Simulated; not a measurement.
Reactions of `BBC(C)=O`.

Computed with an electronic-structure code on PBE0-D4/def2-TZVP structures; ΔE is electronic, products minus reactants. CCSD(T)/CBS adds triple-zeta CCSD(T) − MP2 to the extrapolated MP2 energy (def2 sets, frozen cores). This one scheme is used for every species. Double bonds are as drawn, so ΔE can hold a change between cis and trans. Functionals use def2-TZVPP. For Ge outer-core shells are correlated without core-valence functions, which leaves a few kJ/mol of doubt a bond. Scalar relativity is left out up to krypton. Each species was taken in one conformer, which may not be the lowest. Close contacts that the SMILES don't draw, and that count in the energies: O···B 1.75 Å in `BC(C)=O`.

```json
{"reaction": "`BBC(C)=O` + `C=CNC` → `BN(C)C=C` + `BC(C)=O`", "CCSD(T)/CBS(def2) (eV)": "-1.72"}
{"reaction": "`BBC(C)=O` + `N=C(F)S` → `B/N=C(/F)S` + `BC(C)=O`", "CCSD(T)/CBS(def2) (eV)": "-1.18"}
{"reaction": "`BBC(C)=O` + `BC[SiH3]` → `BBC[SiH3]` + `BC(C)=O`", "CCSD(T)/CBS(def2) (eV)": "?"}
{"reaction": "`BBC(C)=O` + `CC=N` → `C/C=N/C(C)=O` + `BB`", "CCSD(T)/CBS(def2) (eV)": "?"}
{"reaction": "`BBC(C)=O` + `[SiH3]N[SiH2]Cl` → `BN([SiH3])[SiH2]Cl` + `BC(C)=O`", "CCSD(T)/CBS(def2) (eV)": "-1.29"}
{"reaction": "`BBC(C)=O` + `C[SiH](O)F` → `BBO[SiH](C)F` + acetaldehyde", "CCSD(T)/CBS(def2) (eV)": "?"}
{"reaction": "`BBC(C)=O` + `S[CH2][GeH3]` → `BS[CH2][GeH3]` + `BC(C)=O`", "CCSD(T)/CBS(def2) (eV)": "-1.16"}
{"reaction": "`BBC(C)=O` + `CNCF` → `BN(C)CF` + `BC(C)=O`", "CCSD(T)/CBS(def2) (eV)": "-1.54"}
{"reaction": "`BBC(C)=O` + SiH₄ → `BB[SiH3]` + acetaldehyde", "CCSD(T)/CBS(def2) (eV)": "0.09"}
```

Task: Fill in the missing values. (An estimate is asked.)

Result: Computed: `BBC(C)=O` + `BC[SiH3]` → `BBC[SiH3]` + `BC(C)=O`: +0.06 eV; `BBC(C)=O` + `CC=N` → `C/C=N/C(C)=O` + `BB`: -0.05 eV; `BBC(C)=O` + `C[SiH](O)F` → `BBO[SiH](C)F` + acetaldehyde: -1.18 eV.

Largest T1 diagnostic: 0.019, for `BBC(C)=O`.

Wall times of runs on species here (5 to 13 atoms): PBE0-D4/def2-TZVPP single point (22 runs), 0.45 to 4.4 s each; PBE0-D4/def2-TZVP relaxation (22 runs), 2 to 76 s each; CCSD(T)/def2-TZVPP single point (22 runs), 1 s to 18 min each; PBE0-D4/def2-TZVP vibrational analysis (20 runs), 9 s to 3.7 min each. They ran on 2 to 4 threads of various AMD EPYC, Arm Neoverse and Intel Xeon processors (where recorded). Some hosts were shared, so the times are rough. The program was a development build.
